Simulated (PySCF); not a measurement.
Choosing a molecule for a target property.

Species are written as SMILES; each is one conformer at its optimised geometry, gas phase, non-relativistic unless stated. Electronic properties by PySCF.

The conformers computed, where there is a choice (atom-mapped SMILES and torsion angles):
- `[CH2:1][C:2](=[CH2:3])[S:4]([CH3:5])(=[O:6])=[O:7]`: C1–C2–S4–C5 -91°
- `[CH2:1][C@@:2]([CH3:3])([CH2:4][OH:5])[CH2:6][SH:7]`: C1–C2–C4–O5 59°, C1–C2–C6–S7 177°, H–O5–C4–C2 178°, H–S7–C6–C2 172°
- `[H]/[C:1]=[N:2]/[C:3]1=[CH:4][CH2:5][Si@@:6]1([NH2:7])[PH2:8]`: C1–N2–C3–C4 110°, H–N7–Si6–C5 165°, H–N7–Si6–C5 -48°, H–P8–Si6–C5 145°, H–P8–Si6–C5 53°
- `[CH2:1][O:2][C:3]([CH3:4])([CH3:5])[S:6][CH3:7]`: C1–O2–C3–C4 55°, O2–C3–S6–C7 -55°
- `[F:1][C:2]1[CH:3]=[CH:4][C@@H:5]1[C:6]([F:7])([F:8])[F:9]`: C4–C5–C6–F7 72°

Question: Wanted: smallest rotational constant between 1.2 GHz and 3 GHz (GFN2-xTB) and isotropic g value above 2.003 (unrestricted B3LYP/pcH-1, mean-field spin–orbit), at GFN2-xTB geometries. Which candidate meets both?
A. `F[C]1C=C[C@@H]1C(F)(F)F` [radical]
B. `[CH2]OC(C)(C)SC` [radical]
C. `[CH]=C(C)C` [radical]
D. `[CH2]C(=C)S(=O)(=O)C` [radical]
E. `SC[C@@]([CH2])(CO)C` [radical]
F. `[H]/[C]=N/C1=CC[Si@@]1(N)P` [radical]

Answer: B. Computed values:
```csv
species,smallest rotational constant,isotropic g value
[H]/[C]=N/C1=CC[Si@@]1(N)P [radical],0.877 GHz,2.00156
F[C]1C=C[C@@H]1C(F)(F)F [radical],1.111 GHz,2.00323
SC[C@@]([CH2])(CO)C [radical],1.324 GHz,2.00253
[CH2]OC(C)(C)SC [radical],1.649 GHz,2.00407
[CH2]C(=C)S(=O)(=O)C [radical],1.798 GHz,2.00268
[CH]=C(C)C [radical],4.885 GHz,2.00220
```

Run times: 6 timed runs behind this (inputs of 11 to 18 atoms) took 18 s to 1.9 min of wall time each (median 76 s), on one thread of various Arm Neoverse and Intel Xeon processors. The hosts were shared with other jobs.
